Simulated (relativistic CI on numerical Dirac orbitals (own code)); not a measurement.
# No³⁺: computed level list

These numbers are calculated, not measured: Dirac-Coulomb-Breit CI, orbitals from a KLI potential per configuration, QED by a radiative potential, valence Slater integrals scaled by 0.7 (own radial code, finite nucleus).

CI space (outside the closed core [Rn]): 5f13.

The lowest level is 5f13 2F°_7/2, with 100 % of that term; Hund's rules for 5f13 give 2F° with J = 7/2, in agreement.

```csv
No.,Configuration,Term,J,E (eV),%,Lifetime (s),jj configuration (%)
1,5f13,2F°,7/2,0.0000,100,,5f7/2^7 (100)
2,5f13,2F°,5/2,2.2406,100,1.10e-02,5f5/2^5 5f7/2^8 (100)
```

Energies count from the lowest computed level; ° marks odd parity; lifetimes are radiative, by E1, M1, E2, M2 decay to levels of this space only. Filled j subshells are mostly left out of the jj labels.

The mean weight of the leading LS term, summed over parents, in these 2 levels is 100 %, and that of the leading jj configuration (from the same eigenvectors) 100 %.

One configuration and one scale for all Slater integrals: terms of lower spin can come out thousands of cm⁻¹ low, and their order can be wrong.

The calculation behind this took 0.51 s of wall time on one thread (processor not recorded).
